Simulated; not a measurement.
A set of 12 reactions (group exchange), with CCSD(T)/CBS values in kJ/mol:

```csv
reaction,ΔE
`BN(C)C` + `Cl[SiH2][SnH3]` → `B[SiH](Cl)[SnH3]` + `CNC`,173.8
`C[Se]C(O)F` + `[SnH4]` → `C[Se][SnH3]` + `OCF`,-125.2
`BCBC` + `C#CCC` → `BCBCC#C` + `CC`,4.3
`P[SiH2]CCl` + BH₃ → `B[SiH2]CCl` + PH₃,39.8
`FB[SiH3]` + `NCSCO` → `NC[SiH2]BF` + `OCS`,-1.5
`[CH3][GaH][N]=C=O` + `CC` → `C[CH2][GaH][CH3]` + `N=C=O`,119.5
`NC(=O)N[SiH3]` + `C[SiH3]` → `C[SiH2]C(N)=O` + `N[SiH3]`,26.9
`CC[Si]F` + `CC(=O)OC(C)C` → `CC(C)O[Si]F` + `CCC(C)=O`,-128.0
`C[Si](C)(F)I` + `COCC#N` → `C[Si](C)(F)C#N` + `COCI`,59.5
`O[Si](O)(O)[TeH]` + `C=CC` → `C=CC[TeH]` + `O[SiH](O)O`,87.4
`FB(S)S` + `OCC#CF` → `OCB(F)S` + `FC#CS`,89.3
`B[C]1([AlH2])CC1` + `C[CH2][GeH3]` → `[AlH2][CH2][CH2][GeH3]` + `BC1CC1`,17.7
```

Computed with an electronic-structure code on PBE0-D4/def2-TZVP structures; ΔE is electronic, products minus reactants. CCSD(T)/CBS is the MP2 limit (def2-TZVPP, def2-QZVPP) plus CCSD(T) − MP2 in def2-TZVPP, frozen cores. This one scheme is used for every species. Functionals use def2-TZVPP. def2 core potentials past Kr. For Ga, Ge, I, Se, Sn, Te outer-core shells are correlated without core-valence functions, which leaves a few kJ/mol of doubt a bond. Scalar relativity is left out up to krypton. One conformer a species, not always the lowest. Close contacts that the SMILES don't draw, and that count in the energies: Cl···B 2.22 Å in `B[SiH2]CCl`.

Give the mean, mean absolute and largest difference (level minus CCSD(T)/CBS, kJ/mol) for: PBE-D4, r2SCAN-D4, ωB97X-V, PBE, r2SCAN, HF/def2-TZVPP, MP2/def2-TZVPP, CCSD(T)/def2-TZVPP, HF/def2-QZVPP, MP2/def2-QZVPP, SCS-MP2/def2-QZVPP, HF/CBS(def2), MP2/CBS(def2), CCSD/CBS(def2). (Best estimate.)

Computed: 
```tsv
level	mean	mean absolute	largest
PBE-D4	-5.3	12.0	-39.5
r2SCAN-D4	-1.0	7.5	-26.6
ωB97X-V	4.0	5.1	12.6
PBE	-5.0	11.2	-33.2
r2SCAN	-1.0	7.5	-25.3
HF/def2-TZVPP	18.4	21.4	80.0
MP2/def2-TZVPP	0.9	3.5	-9.9
CCSD(T)/def2-TZVPP	1.3	2.9	12.1
HF/def2-QZVPP	18.1	21.6	79.8
MP2/def2-QZVPP	0.1	3.0	-9.2
SCS-MP2/def2-QZVPP	2.6	4.2	10.6
HF/CBS(def2)	18.1	21.6	79.8
MP2/CBS(def2)	-0.4	3.4	-8.6
CCSD/CBS(def2)	2.6	4.1	15.9
```

The largest T1 diagnostic in the set is 0.018, for `N=C=O` (customary mark 0.02).

CCSD(T)/CBS is a level of theory with its own doubt, and the functionals carry their triple-zeta basis error, so these figures describe this set and don't rank the functionals.

Wall-clock times of runs on species here (4 to 17 atoms): PBE-D4/def2-TZVPP single point (47 runs), 0.65 to 7.5 s each on 2 to 4 threads, plus one NVIDIA H100 GPU for one of the runs; wB97X-V/def2-TZVPP single point (47 runs), 1.3 to 19 s each on 2 to 4 threads, plus one NVIDIA H100 GPU for one of the runs; PBE0-D4/def2-TZVP relaxation (47 runs), 2 s to 3.3 min each on 2 to 4 threads, plus one NVIDIA H100 GPU for 3 of the runs; CCSD(T)/def2-TZVPP single point (47 runs), 0.85 s to 15 min each on 2 to 4 threads, plus one NVIDIA H100 GPU for 4 of the runs. They ran on various AMD EPYC, Arm Neoverse and Intel Xeon processors (where recorded). Some hosts and some GPUs were shared, and the program was a development build.
